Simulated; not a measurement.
Problem. Ac, configuration [Rn] 6d1 7s2. All-electron calculation, scalar-relativistic Kohn-Sham, r2SCAN, spin-polarised, spherical densities, finite nucleus; open shells are filled with parallel spins first (spin-orbit coupling, left out, can overturn this in heavy ions); meta-GGA in the generalised Kohn-Sham scheme; Fermi nuclear charge, rms radius 5.6697 fm. Program: a radial shooting solver on a logarithmic mesh with Libxc functionals. Some entries of the table are withheld. Estimate them.

orbital  occ.  eigenvalue (eV)  <r> (bohr)
1s down     1        -107113.8     0.01433
1s up       1        -107113.8     0.01433
2s up       1        -19809.90     0.06020
2s down     1        -19809.88     0.06020
2p up       3        -16641.17     0.05562
2p down     3        -16641.16     0.05562
3s up       1        -4954.256      0.1552
3s down     1        -4954.254      0.1552
3p up       3        -4063.400      0.1587
3p down     3        -4063.396      0.1587
3d up       5        -3247.070      0.1443
3d down     5        -3247.061      0.1443
4s up       1        -1239.450      0.3376
4s down     1        -1239.440      0.3376
4p up       3        -946.9412      0.3621
4p down     3        -946.9342      0.3621
4d up       5        -636.8734      0.3772
4d down     5        -636.8639      0.3772
4f up       7        -303.8626      0.3789
4f down     7        -303.8507      0.3789
5s up       1        -266.9343      0.7161
5s down     1        -266.8898      0.7161
5p up       3        -178.8199      0.8053
5p down     3        -178.7789      0.8054
5d up       5         -81.8270      0.9609
5d down     5         -81.7977      0.9609
6s up       1         -41.6515         (1)
6s down     1         -41.5560         (2)
6p up       3         -20.9914       1.987
6p down     3         -20.6330       1.970
7s up       1          -4.2135       4.310
7s down     1          -3.7590       4.498
6d up       1          -2.4327       3.506
6d down     0          -1.7637       3.622

Solution. 
(1) 6s up <r> (bohr): 1.613
(2) 6s down <r> (bohr): 1.607

The run behind this took 0.23 s of wall time on one thread (processor not recorded).
